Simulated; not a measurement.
`[F][SnH2][AsH2]` + `COBF` → `C[O][SnH2][F]` + `FB[AsH2]`  (redistribution)

Computed with an electronic-structure code on PBE0-D4/def2-TZVP structures; ΔE is electronic, products minus reactants. CCSD(T)/CBS is the MP2 limit (def2-TZVPP, def2-QZVPP) plus CCSD(T) − MP2 in def2-TZVPP, frozen cores. Functionals use def2-TZVPP. HSE06 is defined as in plane-wave codes. Elements past krypton have def2 core potentials. For As, Sn outer-core shells are correlated without core-valence functions, which leaves a few kJ/mol of doubt a bond. Scalar relativity is left out up to krypton. Each species was taken in one conformer, which may not be the lowest.

`[F][SnH2][AsH2]`:

Z-matrix (Å, degrees):
```
Sn
As 1 2.592
F 1 1.931 2 104.0
H 1 1.707 2 113.0 3 -112.6
H 1 1.706 2 117.0 3 113.5
H 2 1.526 1 89.7 3 174.4
H 2 1.523 1 91.1 3 -94.0
```

`COBF`:

```xyz
8

C     0.233    0.260   -1.023
O    -0.716   -0.113   -0.045
B    -0.367   -0.328    1.230
F    -1.324   -0.674    2.078
H     1.237    0.346   -0.600
H    -0.061    1.220   -1.452
H     0.239   -0.491   -1.815
H     0.759   -0.220    1.627
```

`C[O][SnH2][F]`:

Cartesian coordinates in Å:
```
C 1.005 -1.070 -0.079
O 0.700 0.207 -0.591
Sn -0.850 1.189 0.054
F -2.368 0.127 -0.463
H 1.984 -1.365 -0.468
H 1.064 -1.083 1.018
H 0.272 -1.822 -0.393
H -0.890 1.190 1.755
H -0.918 2.627 -0.834
```

`FB[AsH2]`:

```xyz
6

F     0.065    0.027    1.903
B    -0.364    0.408    0.714
As    0.806    0.136   -0.920
H    -1.405    1.001    0.662
H    -0.348   -0.304   -1.801
H     1.248   -1.269   -0.557
```

| level | ΔE (kJ/mol) | difference from CCSD(T)/CBS |
| --- | --- | --- |
| LDA (SPW92) | 189.9 | 15.7 |
| B97M-V | 172.9 | -1.3 |
| PBE0-D4 | 183.3 | 9.1 |
| ωB97X-V | 172.8 | -1.4 |
| HSE06 | 184.0 | 9.8 |
| LC-ωPBE | 174.5 | 0.3 |
| MP2/def2-SVP | 189.6 | 15.4 |
| HF/def2-TZVPP | 186.1 | 11.9 |
| SCS-MP2/def2-TZVPP | 172.4 | -1.8 |
| MP2/def2-QZVPP | 175.4 | 1.2 |
| CCSD(T)/CBS | 174.2 | 0 |

Largest T1 diagnostic among the species: 0.014.

From BLYP to BHLYP (50 % exact exchange), in def2-TZVPP and without D4, ΔE moves by +9.1 kJ/mol. Leaving LDA and LC-ωPBE aside and taking each functional with its dispersion term where it has one, the values, not all of them listed here, spread over 17.4 kJ/mol, from revPBE-D4 to BHLYP-D4. LDA lies +11.8 kJ/mol from PBE without D4.

CCSD(T)/CBS has its own doubt, a few kJ/mol and more with outer-core shells, so smaller differences from it don't rank the levels.

Wall-clock times of runs on species here (6 to 9 atoms): revPBE-D4/def2-TZVPP single point (4 runs), 1.1 to 4.2 s each; PBE-D4/def2-TZVPP single point (4 runs), 1.4 to 5.5 s each; CCSD(T)/def2-SVP single point (4 runs), 1.8 to 13 s each; wB97X-V/def2-TZVPP single point (4 runs), 3.7 to 17 s each; PBE0-D4/def2-TZVP relaxation (4 runs), 14 s to 1.7 min each; PBE0-D4/def2-TZVP vibrational analysis (4 runs), 47 s to 2.9 min each. They ran on 2 to 4 threads of Arm Neoverse V2 or Intel Xeon Platinum 8259CL (where recorded). Some hosts were shared with other jobs. The program was a development build.
